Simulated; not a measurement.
CH5B2N can be A, `BB1CN1`, or B, `NB1BC1`.

Program: an electronic-structure code. Geometries: PBE0-D4/def2-TZVP. ΔE: electronic, gas phase. CCSD(T)/CBS adds triple-zeta CCSD(T) − MP2 to the extrapolated MP2 energy (def2 sets, frozen cores). DFT in def2-TZVPP. B3LYP here is the variant with VWN-RPA as its local correlation; programs differ in this. One conformer a species, not always the lowest.

Q: Which isomer does CCSD(T)/CBS put lower? Give the gap. (An estimate is asked.)

A: Computed: B, by 18.0 kcal/mol.

Q: Give E(B) − E(A) in kcal/mol with CCSD/def2-TZVPP, CCSD(T)/def2-SVP, B2PLYP, LDA (SPW92), PBE-D4, B3LYP, B3LYP-D4. (Best estimate.)

A: the program gave: CCSD/def2-TZVPP -16.0, CCSD(T)/def2-SVP -14.2, B2PLYP -16.7, LDA (SPW92) -21.5, PBE-D4 -18.2, B3LYP -15.9, B3LYP-D4 -16.1. None reverses the order clearly.

Q: Does the order hold for the free energy at 298.15 K (harmonic terms from PBE0-D4)? (Estimate.)

A: the program gave: Yes: G(B) − G(A) = -16.3 kcal/mol, for one conformer each.

Largest T1 diagnostic: 0.015.

Leaving LDA and LC-ωPBE aside and taking each functional with its dispersion term where it has one, the values, not all of them listed here, spread over 3.5 kcal/mol, from r2SCAN-D4 to BHLYP-D4. LDA lies −3.4 kcal/mol from PBE without D4. From BLYP to BHLYP (50 % exact exchange), in def2-TZVPP and without D4, E(B) − E(A) moves by +0.9 kcal/mol.

Wall-clock times of runs on species here (9 atoms): CCSD(T)/def2-SVP single point (2 runs), 2.2 to 2.5 s each; BHLYP-D4/def2-TZVPP single point (2 runs), 2.3 to 2.6 s each; r2SCAN-D4/def2-TZVPP single point (2 runs), 3.9 to 4.5 s each; PBE0-D4/def2-TZVP vibrational analysis (2 runs), 94 s each. They ran on 2 threads of Arm Neoverse V1. The hosts were shared, and the program was a development build.
